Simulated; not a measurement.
Breaking the B1–H2 bond in CH7BO (SMILES B.CO) (multiplicity 1 held, fragments rigid). Energies count from the point at 1.208 Å.
Geometry at that point (charge 0, multiplicity 1):
```csv
atom,x (Å),y (Å),z (Å)
B,-1.2861,-0.2823,-0.5995
H,-1.7088,-0.7520,0.4302
H,-1.5722,0.8701,-0.7846
H,-1.3685,-1.0016,-1.5600
C,0.7950,0.5093,0.8131
O,0.3680,-0.2163,-0.3603
H,0.3460,0.0755,1.7062
H,0.4384,1.5256,0.6783
H,1.8823,0.4912,0.8649
H,0.6992,-1.1226,-0.3330
```

R- and RO- levels are restricted; in cc, def2 and unpolarised 6-31G sets they are followed outwards from rest. Unrestricted levels (U-) break spin symmetry where that is lower. Active spaces are followed from a long bond inwards. Levels need not reach the same state.

Frozen-core correlation.

The values were computed with an electronic-structure code (Gaussian orbitals).

Energies in kcal/mol.

```tsv
R (Å)	R-MP2/cc-pVDZ	U-MP2/cc-pVDZ	R-CCSD(T)/cc-pVDZ	CASSCF(2,2)/cc-pVDZ	FIC-MRCISD+Q on CASSCF(2,2)/cc-pVDZ
0.967	26.4	26.4	26.7	28.2	26.7
1.087	5.9	5.9	6.1	6.8	6.1
1.208	0.0	0.0	0.0	0.0	0.0
1.329	2.3	2.3	2.0	1.2	2.0
1.450	9.0	9.0	8.4	6.6	8.4
1.631	22.9	22.9	21.5	18.3	21.5
1.812	38.0	38.0	35.6	31.0	35.5
2.114	61.9	66.0	57.2	50.6	56.9
2.416	82.4	85.8	74.2	66.4	73.9
2.779	102.3	95.9	88.1	79.8	88.3
3.262	122.0	100.6	95.4	89.7	98.8
3.866	137.8	102.2	87.5	93.9	103.6
```

Doubts at one or more of the structures used: a restricted determinant that unrestricted orbitals would lower (R-MP2/cc-pVDZ, R-CCSD(T)/cc-pVDZ); a spin-contaminated determinant (U-MP2/cc-pVDZ); other coupled-cluster roots lie near (R-CCSD(T)/cc-pVDZ); T1 above 0.05 (R-CCSD(T)/cc-pVDZ).

The program is an electronic-structure code.
